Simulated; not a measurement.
Results of a calculation; reference values are marked as such.
Trend from F to At: ionisation energy by Delta-SCF between NIST ground configurations, and size. Code: a radial shooting solver on a logarithmic mesh with Libxc functionals. Model: scalar-relativistic Kohn-Sham, PBE, spin-polarised, spherical densities, finite nucleus; open shells are filled with parallel spins first (spin-orbit coupling, left out, can overturn this in heavy ions); Fermi nuclear charge, rms radius of each element as measured or else 0.836 A^(1/3) + 0.57 fm.

species,configuration,configuration of the ion,IE (eV),NIST (eV),kind,outermost,<r> outermost (bohr)
F,[He] 2s2 2p5,[He] 2s2 2p4,17.834,17.423,exp.,2p,1.13
Cl,[Ne] 3s2 3p5,[Ne] 3s2 3p4,13.047,12.968,exp.,3p,1.86
Br,[Ar] 3d10 4s2 4p5,[Ar] 3d10 4s2 4p4,11.850,11.814,exp.,4p,2.12
I,[Kr] 4d10 5s2 5p5,[Kr] 4d10 5s2 5p4,10.553,10.451,exp.,5p,2.49
At,[Hg] 6p5,[Hg] 6p4,9.950,9.318,exp.,6p,2.65

Reference values: NIST Atomic Spectra Database (exp. = measured, semi-emp. = semi-empirical, theory = theoretical value adopted there). Open shells are spherical and high-spin; term and fine-structure splittings are not resolved. Spin-orbit splitting is averaged out at the scalar-relativistic level.

Time and hardware: 10 timed runs behind this needed 0.09 to 0.32 s of wall time each (median 0.18 s), on one thread (processor not recorded).
